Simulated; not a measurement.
Isoelectronic series with 60 electrons, all held in the configuration [Xe] 4f4 6s2, which need not be the ground one along the series. Method: scalar-relativistic Kohn-Sham, PBEsol, spin-polarised, spherical densities, point nucleus; open shells are filled with parallel spins first (spin-orbit coupling, left out, can overturn this in heavy ions); computed with a radial shooting solver on a logarithmic mesh with Libxc functionals. Total energies (hartree) and orbital eigenvalues (hartree):

ion    E (hartree)      4f up    6s down      6s up    5p down
Nd      -9620.5596   -0.09500   -0.12502   -0.13196   -0.77865
Eu3+   -10837.5041   -2.06473   -0.98249   -0.99196   -2.29117
Dy6+   -12140.1036   -4.89309   -2.23377   -2.24671   -4.34607
Tm9+   -13529.8863   -8.41489   -3.82023   -3.83634   -6.85236
Hf12+  -15008.8192  -12.57621   -5.72288   -5.74196   -9.78436
Re15+  -16579.1970  -17.34983   -7.93408   -7.95605  -13.13063
Pt18+  -18243.6370  -22.71966  -10.45157  -10.47639  -16.88579
Tl21+  -20005.1047  -28.67523  -13.27627  -13.30394  -21.04769
Po24+  -21866.9587  -35.20927  -16.41138  -16.44191  -25.61618
Fr27+  -23833.0126  -42.31652  -19.86191  -19.89534  -30.59244
Th30+  -25907.6173  -49.99299  -23.63457  -23.67096  -35.97864
Np33+  -28095.7692  -58.23559  -27.73774  -27.77715  -41.77773
Cm36+  -30403.2521  -67.04177  -32.18160  -32.22411  -47.99328
Es39+  -32836.8276  -76.40941  -36.97836  -37.02406  -54.62940
No42+  -35404.4935  -86.33657  -42.14267  -42.19167  -61.69062
Db45+  -38115.8440  -96.82145  -47.69215  -47.74455  -69.18192

4f up drops below 6s up between Nd and Eu3+.

Cost: 16 timed runs behind this took 0.24 to 0.44 s of wall time each (median 0.27 s), on one thread (processor not recorded).
